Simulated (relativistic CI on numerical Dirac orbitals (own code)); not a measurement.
**Sensitivity of the levels of Fm59+ to α and to the nuclear radius**

Method of calculation: Dirac-Coulomb-Breit CI, orbitals from a KLI potential per configuration, derivatives by finite differences, unscaled Slater integrals, QED left out (own radial code, finite nucleus).

CI space (outside the closed core [Ar] 3d10): 4s²4p⁶4d⁵, 4s²4p⁶4d⁴4f, 4s²4p⁴4d⁷, 4s4p⁶4d⁶, 4p⁶4d⁷, 4s²4p⁶4d⁴5s, 4s²4p⁶4d³5s², 4p⁶4d⁵5s². Levels of other configurations are missing.

With x = (α/α₀)² − 1 an excitation energy changes as ω = ω₀ + qx; K = 2q/ω₀ is the relative enhancement. Terms are leading LS components, so labels can repeat. The field-shift factor is F = δν/δ⟨r²⟩ for the transition from the lowest level.

Lowest level 4s²4p⁶4d⁵ ²D5/2.

| Level | ω₀ (cm⁻¹) | q (cm⁻¹) | K | F (GHz/fm²) |
| --- | --- | --- | --- | --- |
| 4s²4p⁶4d⁵ ⁶S5/2 | 644050 | 739600 | 2.3 | 91.8 |
| 4s²4p⁶4d⁵ ⁴G7/2 | 702057 | 734600 | 2.09 | 91.8 |
| 4s²4p⁶4d⁵ ⁴D3/2 | 708281 | 738600 | 2.09 | 89.6 |
| 4s²4p⁶4d⁵ ²H11/2 | 715493 | 729300 | 2.04 | 95.4 |
| 4s²4p⁶4d⁵ ²G9/2 | 740869 | 735300 | 1.99 | 93.5 |
| 4s²4p⁶4d⁵ ²D5/2 | 758288 | 740000 | 1.95 | 92 |
| 4s²4p⁶4d⁵ ²F7/2 | 778618 | 737500 | 1.89 | 90.9 |
| 4s²4p⁶4d⁵ ²S1/2 | 780768 | 752100 | 1.93 | 89.9 |
| 4s²4p⁶4d⁵ ²D3/2 | 869026 | 752300 | 1.73 | 96.4 |
| 4s²4p⁶4d⁵ ⁶S5/2 | 1335744 | 1.475e+06 | 2.21 | 180 |
| 4s²4p⁶4d⁵ ⁴D7/2 | 1384830 | 1.476e+06 | 2.13 | 181 |
| 4s²4p⁶4d⁵ ⁴G11/2 | 1393396 | 1.47e+06 | 2.11 | 185 |
| 4s²4p⁶4d⁵ ⁴G9/2 | 1399844 | 1.472e+06 | 2.1 | 182 |

At this charge energies of transitions that change n are usually good to better than 1 %, and those within a shell (Δn = 0) to a few per cent.
